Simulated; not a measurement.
Question: Charge is removed step by step from the 5s level of Cs, starting from [Xe] 6s1. Method: scalar-relativistic Kohn-Sham, r2SCAN, spin-unpolarised, spherical densities, finite nucleus; meta-GGA in the generalised Kohn-Sham scheme; Fermi nuclear charge, rms radius 4.8041 fm; computed with a radial shooting solver on a logarithmic mesh with Libxc functionals. At the starting occupation the eigenvalue is -27.756 eV. Estimate the energy to remove one whole electron from this level, the eigenvalue at the end, and how far E(n) bends from a straight line.

Answer: Delta-SCF 32.654 eV; final eigenvalue -37.801 eV; the deviation from the straight line is -1.258 eV at 0.5 electron removed, the largest on the grid computed. Slater's transition state (half an electron removed) gives 32.609 eV. Integrating minus the eigenvalue over the occupation (Janak's theorem) gives 32.665 eV. In this scalar-relativistic scheme the density is built from large components alone, so the theorem holds only approximately. The mean slope of the eigenvalue, de/dn, is 10.0 eV per electron.

Run times: 11 timed runs behind this took 0.11 to 0.15 s of wall time each (median 0.12 s), on one thread (processor not recorded).
